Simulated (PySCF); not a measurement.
Job file and geometry (Å, from GFN2-xTB) of an NMR shielding run on `[F][Ge]([F])([F])[O][GeH]1[O]CC[O]1`, C2H5F3Ge2O3, GIAO PBE0/pcSseg-1 NMR shielding, non-relativistic, gas phase (PySCF 2.14.0, density-fitted response routines); density fitting, a coarse starting grid and PySCF grid level 2 are the driver's defaults:

```
$ OMP_NUM_THREADS=1 python probes_run.py task.json out

{"job": {"kind": "nmr", "xc": "PBE0", "basis": "pcSseg-1"}, "charge": 0, "multiplicity": 1}
F      3.535725    -0.166524    -2.126456
Ge     2.657027     0.276223    -0.756165
F      3.789775     0.714562     0.414698
F      1.834235     1.699243    -1.165100
O      1.701387    -0.987708    -0.252901
Ge     0.025564    -1.346206     0.208716
O     -0.546761    -0.157918     1.368870
C     -1.740824     0.462704     0.900301
C     -1.806900     0.313990    -0.632016
O     -1.176006    -0.912120    -0.994152
H      0.153115    -2.791665     0.538055
H     -2.600186    -0.027337     1.366984
H     -1.709475     1.512541     1.193781
H     -2.838635     0.273129    -0.984009
H     -1.282455     1.145076    -1.113830
```

Task: Write the output of this run.

Result: 
```
coarse grid: 68992 points
cycle   1  E = -4756.5561455950  dE =  2.384e-01  |g| = 1.914e+00  |ddm| = 4.134e+00
cycle   2  E = -4755.9718705197  dE =  5.843e-01  |g| = 2.708e+00  |ddm| = 2.597e+00
cycle   3  E = -4756.9865198914  dE = -1.015e+00  |g| = 2.027e-01  |ddm| = 1.713e+00
cycle   4  E = -4756.9918736085  dE = -5.354e-03  |g| = 1.009e-01  |ddm| = 1.529e-01
cycle   5  E = -4756.9931745054  dE = -1.301e-03  |g| = 2.193e-02  |ddm| = 6.411e-02
cycle   6  E = -4756.9932416877  dE = -6.718e-05  |g| = 4.786e-03  |ddm| = 1.248e-02
cycle   7  E = -4756.9932442024  dE = -2.515e-06  |g| = 9.677e-04  |ddm| = 2.986e-03
final grid: 143792 points
cycle   8  E = -4756.9933264970  dE = -2.428e-08  |g| = 1.281e-03  |ddm| = 1.732e-03
cycle   9  E = -4756.9933261604  dE =  3.365e-07  |g| = 1.925e-03  |ddm| = 1.899e-03
cycle  10  E = -4756.9933267221  dE = -5.616e-07  |g| = 2.506e-04  |ddm| = 1.169e-03
cycle  11  E = -4756.9933267318  dE = -9.719e-09  |g| = 2.491e-05  |ddm| = 1.444e-04
cycle  12  E = -4756.9933267319  dE = -9.823e-11  |g| = 8.850e-06  |ddm| = 1.551e-05
converged SCF energy = -4756.9933267319

GIAO shielding tensors (ppm)
atom      isotropic    diamagn.    paramagn.     s11        s22        s33       span
  0 F      348.552     474.582    -126.030    304.985    315.378    425.294    120.309
  1 Ge    1441.990    2756.994   -1315.004   1388.521   1395.169   1542.280    153.759
  2 F      347.369     475.477    -128.108    302.912    314.775    424.419    121.508
  3 F      347.877     478.424    -130.547    303.446    312.476    427.709    124.264
  4 O      262.076     409.097    -147.022    226.652    247.236    312.339     85.687
  5 Ge    1303.238    2757.800   -1454.562   1234.679   1309.793   1365.242    130.563
  6 O      274.163     402.363    -128.199    194.429    292.411    335.650    141.221
  7 C      117.323     243.960    -126.637     85.925    105.652    160.392     74.467
  8 C      118.387     246.422    -128.035     89.298    105.796    160.066     70.768
  9 O      272.344     403.172    -130.828    198.955    280.278    337.799    138.844
 10 H       25.909      27.742      -1.832     17.651     20.467     39.609     21.958
 11 H       27.684      28.536      -0.852     21.799     25.224     36.029     14.230
 12 H       27.287      29.511      -2.224     23.408     24.946     33.508     10.101
 13 H       27.442      28.535      -1.093     23.120     25.137     34.070     10.950
 14 H       27.445      31.675      -4.230     22.879     25.376     34.080     11.201
```

Relativistic effects, spin–orbit coupling among them, are left out; they matter for Ge and for the light atoms bonded to it.

Size and cost of the density-fitted run: 243 basis functions, 77 s wall time on 1 thread of an Arm Neoverse V1, shared host; peak memory 1.1 GiB.
